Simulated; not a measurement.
Born–Oppenheimer molecular dynamics of FGe₂H₅ (8 atoms, charge 0, multiplicity 1). It starts from a relaxed structure.

Level of theory: RKS PBE0/def2-SVP.

```
ensemble             : NVT, Nosé–Hoover chain
time step            : 0.5 fs
steps asked          : 300
set temperature      : 300 K
thermostat           : time constant 100 fs, chain length 3 (defaults)
temperature schedule : 75 steps to 300 K, then 225 steps to 600 K
seed                 : 821378
```

Frames 1 fs apart, positions in Å, forces in eV/Å.

Velocities at 100 fs (Å/ps):

```
Ge -0.73 -1.13 0.71
Ge 0.01 1.15 0.43
H -1.40 -7.73 13.97
H -6.71 3.94 3.20
H 6.39 -15.27 -13.50
H 2.22 -23.37 -20.73
H 1.02 19.73 29.23
F 2.68 1.13 -5.01
```

```xyz
8
Properties=species:S:1:pos:R:3:forces:R:3 time_fs=100 energy_less_start_eV=0.082 T=264
Ge 0.054 0.111 -0.028 -0.43 0.13 0.51
Ge -0.019 -0.036 2.406 0.18 0.08 -0.02
H -1.430 -0.570 2.733 0.04 0.24 0.03
H 0.957 -1.144 2.853 0.06 0.11 -0.03
H 0.328 1.292 3.141 -0.16 -0.27 -0.10
H 1.421 0.216 -0.720 0.01 -0.09 -0.05
H -0.982 1.092 -0.627 0.18 -0.03 -0.01
F -0.634 -1.480 -0.294 0.11 -0.16 -0.33
8
Properties=species:S:1:pos:R:3:forces:R:3 time_fs=101 energy_less_start_eV=0.081 T=269
Ge 0.053 0.109 -0.027 -0.23 0.15 0.45
Ge -0.019 -0.035 2.406 0.01 -0.20 -0.14
H -1.431 -0.577 2.747 0.13 0.30 -0.02
H 0.950 -1.139 2.856 0.13 0.03 -0.01
H 0.334 1.275 3.127 -0.11 0.02 0.06
H 1.423 0.193 -0.741 -0.16 -0.04 0.05
H -0.981 1.112 -0.598 0.19 -0.06 -0.05
F -0.632 -1.479 -0.299 0.04 -0.20 -0.34
8
Properties=species:S:1:pos:R:3:forces:R:3 time_fs=102 energy_less_start_eV=0.091 T=258
Ge 0.053 0.108 -0.026 -0.04 0.16 0.39
Ge -0.019 -0.034 2.406 -0.14 -0.49 -0.28
H -1.431 -0.580 2.761 0.18 0.34 -0.06
H 0.945 -1.135 2.859 0.19 -0.04 0.01
H 0.338 1.259 3.114 -0.04 0.34 0.23
H 1.424 0.168 -0.762 -0.30 0.01 0.15
H -0.977 1.131 -0.569 0.18 -0.09 -0.10
F -0.629 -1.478 -0.304 -0.04 -0.22 -0.35
8
Properties=species:S:1:pos:R:3:forces:R:3 time_fs=103 energy_less_start_eV=0.110 T=237
Ge 0.052 0.107 -0.025 0.11 0.16 0.35
Ge -0.019 -0.032 2.407 -0.23 -0.74 -0.40
H -1.429 -0.581 2.774 0.20 0.36 -0.09
H 0.942 -1.130 2.862 0.23 -0.10 0.02
H 0.343 1.246 3.103 0.03 0.62 0.38
H 1.421 0.144 -0.781 -0.40 0.06 0.24
H -0.971 1.149 -0.541 0.17 -0.10 -0.15
F -0.626 -1.477 -0.309 -0.12 -0.25 -0.35
8
Properties=species:S:1:pos:R:3:forces:R:3 time_fs=104 energy_less_start_eV=0.127 T=218
Ge 0.051 0.106 -0.024 0.22 0.15 0.34
Ge -0.019 -0.031 2.407 -0.24 -0.90 -0.46
H -1.425 -0.578 2.787 0.18 0.35 -0.11
H 0.940 -1.127 2.866 0.25 -0.13 0.03
H 0.347 1.239 3.095 0.07 0.79 0.46
H 1.415 0.120 -0.798 -0.44 0.12 0.29
H -0.964 1.167 -0.514 0.14 -0.11 -0.20
F -0.624 -1.476 -0.315 -0.19 -0.28 -0.35
8
Properties=species:S:1:pos:R:3:forces:R:3 time_fs=105 energy_less_start_eV=0.136 T=209
Ge 0.050 0.105 -0.023 0.28 0.14 0.35
Ge -0.019 -0.030 2.407 -0.15 -0.91 -0.45
H -1.420 -0.572 2.799 0.12 0.33 -0.11
H 0.942 -1.125 2.869 0.24 -0.12 0.03
H 0.352 1.239 3.091 0.08 0.82 0.47
H 1.405 0.097 -0.812 -0.42 0.17 0.31
H -0.956 1.183 -0.489 0.11 -0.12 -0.24
F -0.621 -1.476 -0.321 -0.27 -0.30 -0.35
8
Properties=species:S:1:pos:R:3:forces:R:3 time_fs=106 energy_less_start_eV=0.135 T=212
Ge 0.050 0.104 -0.022 0.28 0.12 0.38
Ge -0.019 -0.030 2.408 0.04 -0.79 -0.36
H -1.413 -0.562 2.809 0.02 0.29 -0.10
H 0.945 -1.123 2.873 0.21 -0.09 0.01
H 0.359 1.247 3.093 0.04 0.68 0.38
H 1.391 0.075 -0.824 -0.33 0.22 0.30
H -0.946 1.199 -0.466 0.08 -0.12 -0.28
F -0.619 -1.475 -0.327 -0.34 -0.32 -0.34
8
Properties=species:S:1:pos:R:3:forces:R:3 time_fs=107 energy_less_start_eV=0.132 T=219
Ge 0.049 0.103 -0.021 0.23 0.11 0.44
Ge -0.019 -0.029 2.408 0.30 -0.56 -0.20
H -1.406 -0.550 2.819 -0.10 0.23 -0.08
H 0.951 -1.123 2.877 0.15 -0.03 0.00
H 0.365 1.261 3.097 -0.02 0.43 0.23
H 1.374 0.056 -0.833 -0.19 0.27 0.26
H -0.935 1.213 -0.446 0.04 -0.12 -0.32
F -0.616 -1.475 -0.334 -0.40 -0.34 -0.33
8
Properties=species:S:1:pos:R:3:forces:R:3 time_fs=108 energy_less_start_eV=0.134 T=218
Ge 0.048 0.102 -0.020 0.14 0.11 0.51
Ge -0.019 -0.029 2.408 0.58 -0.28 -0.02
H -1.400 -0.535 2.828 -0.21 0.17 -0.05
H 0.958 -1.123 2.882 0.07 0.04 -0.03
H 0.371 1.280 3.104 -0.10 0.12 0.06
H 1.354 0.039 -0.839 -0.01 0.30 0.19
H -0.924 1.227 -0.428 0.00 -0.12 -0.34
F -0.614 -1.475 -0.340 -0.47 -0.35 -0.31
8
Properties=species:S:1:pos:R:3:forces:R:3 time_fs=109 energy_less_start_eV=0.146 T=205
Ge 0.048 0.101 -0.019 0.01 0.11 0.59
Ge -0.019 -0.028 2.408 0.83 -0.01 0.15
H -1.396 -0.519 2.837 -0.31 0.12 -0.03
H 0.965 -1.122 2.885 0.00 0.11 -0.05
H 0.377 1.300 3.112 -0.17 -0.18 -0.11
H 1.335 0.024 -0.843 0.19 0.33 0.10
H -0.913 1.239 -0.414 -0.03 -0.12 -0.36
F -0.612 -1.475 -0.347 -0.52 -0.36 -0.29
8
Properties=species:S:1:pos:R:3:forces:R:3 time_fs=110 energy_less_start_eV=0.166 T=182
Ge 0.047 0.100 -0.018 -0.12 0.11 0.67
Ge -0.019 -0.027 2.408 1.02 0.21 0.30
H -1.395 -0.501 2.845 -0.36 0.07 -0.01
H 0.973 -1.121 2.889 -0.07 0.17 -0.06
H 0.380 1.318 3.119 -0.23 -0.42 -0.25
H 1.317 0.013 -0.847 0.38 0.34 0.01
H -0.903 1.250 -0.403 -0.06 -0.13 -0.37
F -0.610 -1.475 -0.354 -0.56 -0.35 -0.28
8
Properties=species:S:1:pos:R:3:forces:R:3 time_fs=111 energy_less_start_eV=0.185 T=160
Ge 0.046 0.099 -0.016 -0.22 0.12 0.71
Ge -0.019 -0.027 2.408 1.11 0.36 0.42
H -1.398 -0.483 2.853 -0.36 0.04 -0.02
H 0.980 -1.118 2.892 -0.13 0.20 -0.07
H 0.382 1.333 3.123 -0.26 -0.59 -0.35
H 1.302 0.005 -0.850 0.54 0.35 -0.06
H -0.892 1.260 -0.396 -0.08 -0.14 -0.37
F -0.609 -1.475 -0.361 -0.60 -0.34 -0.26
```

Of the whole run (150 fs, mean temperature of the second half 224 K): The conserved energy stayed within 0.069 meV per atom of its start (net change 0.042 meV per atom), so the integration is sound. The schedule's set-point averaged 500 K over the second half and the system 224 K, so it lags behind the ramp. A run of 0.15 ps of so small a system gives no equilibrium averages.

Time of the run: 14 min on 2 threads of Arm Neoverse V1, on a shared host, peak memory 0.24 GiB.
